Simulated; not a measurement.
Charge is removed step by step from the 5s down level of the lawrencium ion Lr26+, starting from [Kr] 4d10 4f14 5s(up 1, down 1) 5p6 5d9. All-electron calculation, non-relativistic Kohn-Sham, PBE, spin-polarised, spherical densities, point nucleus; open shells are filled with parallel spins first (spin-orbit coupling, left out, can overturn this in heavy ions); relativity is left out, which matters for an element this heavy. Program: a radial shooting solver on a logarithmic mesh with Libxc functionals.

removed (e)  E - E(0) (eV)  eigenvalue (eV)  E minus straight line (eV)
0                    0.000          -966.40                       0.000
0.25                242.73          -975.44                      -3.396
0.5                 487.72          -984.50                      -4.530
0.75                734.98          -993.56                      -3.399
1                   984.51          -1002.6                       0.000

Removing the whole electron costs 984.51 eV by Delta-SCF, against 966.40 eV from minus the eigenvalue at the starting occupation. Slater's transition state (half an electron removed) gives 984.50 eV. Integrating minus the eigenvalue over the occupation (Janak's theorem) gives 984.51 eV. The mean slope of the eigenvalue, de/dn, is 36.2 eV per electron.

Timing: 5 timed runs behind this needed 0.19 s of wall time each, on one thread (processor not recorded).
